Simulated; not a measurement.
Compare A (`CC(F)=C=C[SiH3]`) with its isomer B (`CC1(F)C=C1[SiH3]`).

Calculated with an electronic-structure code (gas phase, PBE0-D4/def2-TZVP geometries, no zero-point term in ΔE). CCSD(T)/CBS is the MP2 limit (def2-TZVPP, def2-QZVPP) plus CCSD(T) − MP2 in def2-TZVPP, frozen cores. DFT in def2-TZVPP. B3LYP here is the variant with VWN-RPA as its local correlation; programs differ in this.

**Question.** Which is lower in electronic energy at CCSD(T)/CBS, and by how much? (An estimate is asked.)

**Answer.** The program gave: A, by 30.3 kJ/mol.

**Question.** Give E(B) − E(A) in kJ/mol with PBE-D4, CCSD/def2-TZVPP, B3LYP, CCSD(T)/def2-TZVPP, PBE0-D4, MP2/def2-TZVPP, B3LYP-D4. (Estimate.)

**Answer.** Computed: PBE-D4 36.1, CCSD/def2-TZVPP 33.2, B3LYP 48.6, CCSD(T)/def2-TZVPP 34.1, PBE0-D4 27.1, MP2/def2-TZVPP 19.6, B3LYP-D4 45.8. None reverses the order clearly.

Largest T1 diagnostic: 0.012.

From PBE to PBE0 (25 % exact exchange), in def2-TZVPP and without D4, E(B) − E(A) moves by −9.3 kJ/mol. In def2-TZVPP, CCSD(T) changes the Hartree–Fock value by −6.0 kJ/mol (the triples alone add +0.9 kJ/mol) and MP2 changes it by −20.5 kJ/mol.

Wall-clock times of runs on species here (13 atoms): PBE-D4/def2-TZVPP single point (2 runs), 2.2 to 3.8 s each; CCSD(T)/def2-TZVPP single point (2 runs), 7.3 to 7.9 min each. They ran on 4 threads of Intel Xeon Platinum 8488C or Intel Xeon at 2.6 GHz. The hosts were shared with other jobs. The program was a development build.
